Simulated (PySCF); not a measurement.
## Computed structure and properties of [Gd(N2)2]3+

System: [Gd(N2)2]3+ (singlet in the valence; each metal's 4f electrons, 7 of them, lie in its core potential, out of spins and levels); start: template (D∞h). Method: PySCF 2.14.0, RKS B3LYP, Gd lcecp-1-SVP with ECP53, N def2-SVP; non-relativistic Hamiltonian with scalar-relativistic core potentials where named; density fitting; no spin-orbit coupling.

Input of the relaxation:

```python
mol = gto.M(atom='''
Gd     0.00000     0.00000     0.00000
N      0.00000     0.00000     2.45650
N      0.00000     0.00000     3.56650
N      0.00000     0.00000    -2.45650
N      0.00000     0.00000    -3.56650''',
    basis={'Gd': 'lcecp-1-SVP', 'N': 'def2-SVP'},
    ecp={'Gd': 'lcecp-1-SVP'},
    charge=3, spin=0)
mf = dft.RKS(mol, xc='B3LYP')
mf.grids.atom_grid = (50, 194)  # f atoms: unpruned, at least (60, 302)
mf = mf.density_fit()  # fitting sets: Gd AutoAux, N def2-universal-JKFIT
mf.conv_tol = 1e-08; mf.max_cycle = 55
mf.kernel(dm0)  # dm0: converged density of the start geometry
# quasi-Newton relaxation in Cartesian coordinates to a largest gradient under 0.00045 Eh/bohr, steps kept in the point group
```

Run from Python with OMP_NUM_THREADS=2; the lines above give its settings. Where DIIS fails, smearing, a level shift and second-order steps follow.
It took 11 s on 2 threads of Arm Neoverse V2, on a shared host, from the converged density of the start.

Course of the relaxation:

```
step  energy above end (eV)  largest force component within the symmetry (eV/Å)
   0                 0.0060                                               0.475
   1                 0.0034                                               0.434
   2                 0.0004                                               0.101
   3                 0.0000                                               0.005
```

Relaxed geometry (D∞h):

```xyz
5

Gd    0.0000    0.0000    0.0000
N     0.0000    0.0000    2.4839
N     0.0000    0.0000    3.5918
N     0.0000    0.0000   -2.4839
N     0.0000    0.0000   -3.5918
```

| contact | Å |
| --- | --- |
| Gd1–N2 (N2) | 2.484 |
| Gd1–N4 (N2) | 2.484 |

On the finer grid (75, 302):

The HOMO is -26.50 eV. The LUMO is -20.47 eV. The dipole about the centre of mass is 0.00 D, the set of Mulliken populations of Gd1 outside the core potential is s 2.10, p 6.09, d 0.32, f 0.02 and the D3(BJ) dispersion energy (not in the energies) is -0.199 eV.

```
atom  Mulliken (e)  Löwdin (e)  spin (e)
 Gd1          2.48        2.15      0.00
  N2         -0.07        0.00      0.00
  N3          0.33        0.42      0.00
  N4         -0.07        0.00      0.00
  N5          0.33        0.42      0.00
```

The 4f levels lie in the core potential and are missing. Their spin isn't counted.

On the grid (50, 194), as all that follows. Harmonic modes: 2 unstable but soft, so probably a saddle point, though modes this soft are near the noise (counted below −25 cm⁻¹); lowest -39 cm⁻¹ (negative: unstable), highest 2421 cm⁻¹, zero-point energy 0.391 eV.

Taking off one N2 (charge 0, singlet; the rest: singlet) in vacuum, both parts rigid, costs 2.10 eV; the small basis without counterpoise inflates it. Parting with an electron moved from the ligand to the metal can be far cheaper, even downhill.

Rigid scan of N2 along the line from its metal, all other atoms held (where the atom bridges, its other bond changes as well):

distance to N2 (Å), energy (eV) and a bar:
```
     2.18      0.438 ##############################
     2.28      0.168 ############
     2.38      0.037 ###
     2.48      0.000 
     2.58      0.027 ##
     2.68      0.097 #######
     2.88      0.302 #####################
```

One start shape was tried, so this needn't be the lowest isomer.

An lcecp potential fixes the number of 4f electrons, so in runs with it no electron can move into or out of that shell.
